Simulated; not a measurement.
Question: Isoelectronic series with 6 electrons, each ion in its NIST ground configuration. All-electron calculation, scalar-relativistic Kohn-Sham, r2SCAN, spin-polarised, spherical densities, finite nucleus; open shells are filled with parallel spins first (spin-orbit coupling, left out, can overturn this in heavy ions); meta-GGA in the generalised Kohn-Sham scheme; Fermi nuclear charge, rms radius of each element as measured or else 0.836 A^(1/3) + 0.57 fm. Program: a radial shooting solver on a logarithmic mesh with Libxc functionals. Total energies (hartree) and orbital eigenvalues (Ry) (* marks an orbital that is empty in some or all of the ions):

ion,configuration,E (hartree),2p down*,2p up,2s down,2s up,1s down
C,[He] 2s2 2p2,-37.83398,-0.21834,-0.46910,-0.87812,-1.15420,-20.29809
S10+,[He] 2s2 2p2,-336.07758,-33.86480,-35.24383,-37.37251,-38.51266,-206.1288
Sc15+,[He] 2s2 2p2,-599.47324,-69.61864,-71.56057,-74.73924,-76.30183,-375.2827
Fe20+,[He] 2s2 2p2,-940.36200,-118.0560,-120.5623,-125.0713,-127.0602,-596.0940
Ga25+,[He] 2s2 2p2,-1360.16162,-179.2889,-182.3611,-188.6518,-191.0729,-869.5173
Kr30+,[He] 2s2 2p2,-1860.66105,-253.4609,-257.1008,-265.8458,-268.7067,-1196.767
Nb35+,[He] 2s2 2p2,-2444.05768,-340.7462,-344.9561,-357.1084,-360.4182,-1579.344
Pd40+,[He] 2s2 2p2,-3113.00277,-441.3498,-446.1321,-462.9953,-466.7650,-2019.065
Sb45+,[He] 2s2 2p2,-3870.67436,-555.5080,-560.8656,-584.1794,-588.4214,-2518.120
Ba50+,[He] 2s2 2p2,-4720.8467,-683.4895,-689.4254,-721.4682,-726.1970,-3079.117
Pm55+,[He] 2s2 2p2,-5668.0087,-825.5964,-832.1139,-875.8315,-881.0637,-3705.172
Dy60+,[He] 2s2 2p2,-6717.4358,-982.1658,-989.2686,-1048.426,-1054.181,-4399.953
Lu65+,[He] 2s2 2p2,-7875.5187,-1153.571,-1161.263,-1240.658,-1246.956,-5167.935
Tl75+,[He] 2s2 2p2,-10549.6627,-1542.578,-1551.462,-1691.194,-1698.656,-6945.994
Rn80+,[He] 2s2 2p2,-12085.5583,-1761.130,-1770.618,-1954.047,-1962.136,-7969.995
Pa85+,[He] 2s2 2p2,-13771.9200,-1996.419,-2006.519,-2246.043,-2254.795,-9096.723
Cm90+,[He] 2s2 2p2,-15624.7125,-2249.040,-2259.760,-2571.016,-2580.471,-10337.38
Md95+,[He] 2s2 2p2,-17665.4873,-2519.635,-2530.987,-2934.072,-2944.275,-11707.28
Sg100+,[He] 2s2 2p2,-19920.7939,-2808.903,-2820.905,-3341.669,-3352.670,-13225.24

Estimate the row of Os70+ ([He] 2s2 2p2).

Answer: E (hartree) -9149.8990; 2p down* -1340.224; 2p up -1348.510; 2s down -1454.228; 2s up -1461.094; 1s down -6014.486.

Run times: 20 timed runs behind this needed 0.1 to 0.15 s of wall time each (median 0.1 s), on one thread (processor not recorded).
